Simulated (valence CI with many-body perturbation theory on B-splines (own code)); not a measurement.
# Valence orbitals of Ac⁷⁴⁺

Calculated by relativistic CI+MBPT: five valence electrons over a frozen Dirac-Fock core [Ne], radial functions for each j: 9 s, 9 p, 8 d, 6 f, 3 g, 1 h, with the one-electron correlation potential Σ1, the two-electron term Σ2, the three-electron term Σ3, Breit, model QED; selected CI, second order for the rest (own B-spline code, finite nucleus).

The last digits are not significant, and no measured levels were compared; by estimate large intervals hold to a few tenths of a per cent, small ones and those within an open d or f shell to about a per cent. Among the levels kept, up to 620 cm⁻¹ of a level comes from second order outside the variational space, and about a tenth of that is noise between levels of different J, which matters for small intervals.

These are the spectroscopic orbitals of the CI (the correlating ones are not listed), shaped by the core and the other valence electrons. h is the expectation value of the core's Dirac-Fock operator, without the valence repulsion; Σ1 is computed up to l = 3 at one energy for each symmetry, that of its lowest orbital but kept below the first core excitation, so for empty shells it is not the orbital's own correlation shift; Breit and QED include the response of the core.

| Orbital | h (hartree) | Σ1 (cm⁻¹) | Breit (cm⁻¹) | QED (cm⁻¹) | ⟨r⟩ (bohr) |
| --- | --- | --- | --- | --- | --- |
| 3s1/2 | -412.27 | -8192 | 94565 | 83242 | 0.1446 |
| 4s1/2 | -222.86 | -2749 | 36073 | 33053 | 0.2706 |
| 5s1/2 | -139.06 | -1260 | 17026 | 16101 | 0.4374 |
| 6s1/2 | -94.907 | -687 | 9474 | 9034 | 0.6437 |
| 3p1/2 | -404.27 | -10900 | 159242 | 11259 | 0.1350 |
| 4p1/2 | -219.55 | -3612 | 60985 | 4470 | 0.2627 |
| 5p1/2 | -137.41 | -1663 | 28867 | 2198 | 0.4308 |
| 6p1/2 | -93.968 | -910 | 16119 | 1240 | 0.6386 |
| 3p3/2 | -370.38 | -8220 | 76902 | 15400 | 0.1492 |
| 4p3/2 | -205.68 | -2917 | 30292 | 6259 | 0.2818 |
| 5p3/2 | -130.46 | -1383 | 16998 | 3126 | 0.4549 |
| 6p3/2 | -90.005 | -769 | 9624 | 1782 | 0.6675 |
| 3d3/2 | -361.59 | -10744 | 68801 | -1446 | 0.1268 |
| 4d3/2 | -202.3 | -3093 | 25262 | -328 | 0.2616 |
| 5d3/2 | -128.8 | -1390 | 12066 | -115 | 0.4364 |
| 3d5/2 | -354.16 | -8689 | 32673 | 2232 | 0.1310 |
| 4d5/2 | -199.11 | -2481 | 11715 | 1146 | 0.2668 |
| 5d5/2 | -127.16 | -1118 | 5813 | 624 | 0.4427 |
| 4f5/2 | -197.36 | -2486 | 2528 | -452 | 0.2316 |
| 5f5/2 | -126.28 | -1216 | 1733 | -232 | 0.4088 |
| 4f7/2 | -195.96 | -2267 | 845 | 279 | 0.2342 |
| 5f7/2 | -125.56 | -1100 | 572 | 142 | 0.4118 |
| 5g7/2 | -125.37 |  | 57.0 | -119 | 0.3617 |
| 5g9/2 | -124.95 |  | 14.5 | 91.6 | 0.3636 |

Among the shells of the start configuration 3s2 3p3, Σ1 is largest in size for 3p1/2, where it is 0.012 % of h.

Lowest root of each symmetry, sizes in configuration state functions:

| J | Parity | Roots | Reference | Variational | Second order | Change by selected CI (cm⁻¹) | Change by second order (cm⁻¹) |
| --- | --- | --- | --- | --- | --- | --- | --- |
| 1/2 | even | 6 | 44 | 39997 | 139234 | -23408 | -20 |
| 3/2 | even | 8 | 71 | 40000 | 328621 | -29833 | -71 |
| 5/2 | even | 8 | 74 | 39983 | 357167 | -30313 | -147 |
| 7/2 | even | 4 | 54 | 39996 | 300650 | -28581 | -213 |
| 9/2 | even | 2 | 34 | 39987 | 258150 | -28598 | -53 |
| 1/2 | odd | 7 | 67 | 39992 | 227668 | -23107 | -31 |
| 3/2 | odd | 10 | 110 | 39995 | 459824 | -23635 | -92 |
| 5/2 | odd | 9 | 114 | 40000 | 569548 | -22042 | -389 |
| 7/2 | odd | 6 | 93 | 39993 | 476164 | -25666 | -434 |
| 9/2 | odd | 3 | 57 | 39992 | 414321 | -24274 | -120 |

The calculation behind this took 2.8 min on one thread of Intel Xeon Platinum 8488C (Sapphire Rapids). The host was shared with other jobs, which can slow a run.
